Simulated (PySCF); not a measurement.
Choosing a molecule for a target property.

Species are written as SMILES; each is one conformer at its optimised geometry, gas phase, non-relativistic unless stated; the electronic structure was computed with PySCF and density fitting.

The conformers computed, where there is a choice (atom-mapped SMILES and torsion angles):
- `[CH:1]#[C:2]/[C:3](=[CH:4]\[F:5])[CH2:6][F:7]`: C2–C3–C6–F7 180°
- `[CH:1]#[C:2]/[C:3]([F:4])=[CH:5]\[CH2:6][F:7]`: C3–C5–C6–F7 -132°

(1) Wanted: smallest rotational constant below 1.26 GHz (GFN2-xTB) and dipole moment above 1.5 D (PBE0/def2-SVPD), at GFN2-xTB geometries. Which candidate meets both?
A. `C#C[C@@]1(F)C[C@@H]1F`
B. `C#C/C(=C\F)CF`
C. `FC1=C[C@H](F)C=C1`
D. `C#C/C(=C\CF)F`

(2) Wanted: electronic spatial extent ⟨r²⟩ about the centre of nuclear charge above 840 bohr² (PBE0/def2-SVPD) and lowest triplet excitation (Tamm–Dancoff) below 4 eV (TDA PBE0/def2-SVPD), at GFN2-xTB geometries. Which candidate meets both?
A. `FC1=C[C@H](F)C=C1`
B. `C#C/C(=C\CF)F`
C. `C#C/C(=C\F)CF`
D. `C#C[C@@]1(F)C[C@@H]1F`

(3) Wanted: HOMO–LUMO gap above 6.2 eV (PBE0/def2-SVPD) and HOMO energy above -7.7 eV (PBE0/def2-SVPD), at GFN2-xTB geometries. Which candidate meets both?
A. `C#C[C@@]1(F)C[C@@H]1F`
B. `C#C/C(=C\CF)F`
C. `FC1=C[C@H](F)C=C1`
D. `C#C/C(=C\F)CF`

## Answers

(1) D. Computed values:
| species | smallest rotational constant | dipole moment |
| --- | --- | --- |
| C#C/C(=C\CF)F | 1.212 GHz | 2.08 D |
| C#C/C(=C\F)CF | 1.299 GHz | 1.45 D |
| FC1=C[C@H](F)C=C1 | 1.580 GHz | 1.64 D |
| C#C[C@@]1(F)C[C@@H]1F | 1.727 GHz | 2.88 D |

(2) B. Computed values:
| species | electronic spatial extent ⟨r²⟩ about the centre of nuclear charge | lowest triplet excitation (Tamm–Dancoff) |
| --- | --- | --- |
| FC1=C[C@H](F)C=C1 | 692 bohr² | 2.69 eV |
| C#C[C@@]1(F)C[C@@H]1F | 711 bohr² | 5.15 eV |
| C#C/C(=C\F)CF | 815 bohr² | 3.49 eV |
| C#C/C(=C\CF)F | 873 bohr² | 3.39 eV |

(3) D. Computed values:
```
              species  HOMO–LUMO gap  HOMO energy
    FC1=C[C@H](F)C=C1        5.36 eV     -6.99 eV
        C#C/C(=C\CF)F        6.13 eV     -7.57 eV
        C#C/C(=C\F)CF        6.27 eV     -7.28 eV
C#C[C@@]1(F)C[C@@H]1F        7.55 eV     -7.83 eV
```

Cost: 4 timed runs behind this (TDDFT PBE0/def2-SVPD; inputs of 11 atoms) took 16 to 47 s of wall time each, on one thread of Arm Neoverse N1 (where recorded). Some hosts were shared with other jobs, which can slow a run.
